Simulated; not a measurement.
Problem. Valence configurations of Ra I (all share [Rn]). Method: scalar-relativistic Kohn-Sham, PBE, spin-unpolarised, spherical densities, finite nucleus; Fermi nuclear charge, rms radius 5.7211 fm; computed with a radial shooting solver on a logarithmic mesh with Libxc functionals. Order these by energy: 7s2; 6d1 7s1; 5f0.5 7s1.5; 7p2; 7s1 7p1; 6d0.5 7s1.5; 5f1 7s1; 6d2.

Solution. From the lowest, in eV above it: 7s2 0.000; 6d0.5 7s1.5 0.984; 6d1 7s1 1.975; 5f0.5 7s1.5 1.975; 7s1 7p1 2.336; 6d2 3.962; 5f1 7s1 4.435; 7p2 4.800. NIST lists [Rn] 7s2 as the ground configuration; this level of theory agrees among the configurations tried. The energies are those of spherical spin-averaged densities, not of single terms.

Timing: 8 timed runs behind this needed 0.13 to 0.34 s of wall time each (median 0.14 s), on one thread (processor not recorded).
